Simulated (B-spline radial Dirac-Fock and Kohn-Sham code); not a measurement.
**Scattering functions of Br³⁺**

System: Br³⁺ in the configuration [Ar] 3d10 4s1 4p3 (not the ground configuration).

Input file task.json (cfg lists n, l and occupation; rrms is the nuclear radius in fm):

```json
{"items": [{
  "Z": 35,
  "q": 3,
  "cfg": [[1, 0, 2], [2, 0, 2], [2, 1, 6], [3, 0, 2], [3, 1, 6], [3, 2, 10], [4, 0, 1], [4, 1, 3]],
  "A": 79,
  "rrms": 4.1629,
  "do": ["scatter"],
  "s": [0.0, 0.09, 0.11, 0.14, 0.17, 0.21, 0.25, 0.31, 0.38, 0.46, 0.56, 0.68, 0.83, 1.02, 1.24, 1.51, 1.85, 2.25, 2.74, 3.35, 4.08, 4.98, 6.07],
  "pz": [0, 0.1, 0.2, 0.3, 0.4, 0.5, 0.6, 0.8, 1.0, 1.2, 1.4, 1.6, 1.8, 2.0, 2.5, 3.0, 4.0, 5.0, 7.0, 10.0, 15.0, 20.0, 30.0, 40.0, 60.0, 100.0],
  "hv_scatter": [1000, 2000, 17479.3, 30000, 100000, 200000, 500000, 1000000]
}]}
```

Launch: `python xray_run.py task.json out`

These are calculated numbers from a radial atomic solver; the model is relativistic Hartree-Fock (Dirac-Fock) wave functions, averaged over the configuration. f₀ is the Fourier transform of the spherical electron density, S the Waller-Hartree incoherent function, and s = sin θ/λ.

```tsv
s (Å⁻¹)	f₀	S
0	32.000	0.000
0.09	30.830	1.453
0.11	30.304	2.036
0.14	29.398	2.955
0.17	28.399	3.862
0.21	27.007	4.995
0.25	25.620	6.035
0.31	23.650	7.477
0.38	21.558	9.056
0.46	19.385	10.752
0.56	16.899	12.709
0.68	14.234	14.830
0.83	11.496	17.146
1.02	9.043	19.581
1.24	7.337	21.775
1.51	6.186	23.747
1.85	5.278	25.507
2.25	4.368	26.996
2.74	3.358	28.285
3.35	2.408	29.319
4.08	1.738	30.053
4.98	1.342	30.597
6.07	1.111	31.033
```

f₀ starts at the number of electrons, 32, and has fallen to half at s ≈ 0.60 Å⁻¹. The sum of ⟨r²⟩ over the electrons is 20.89 bohr².
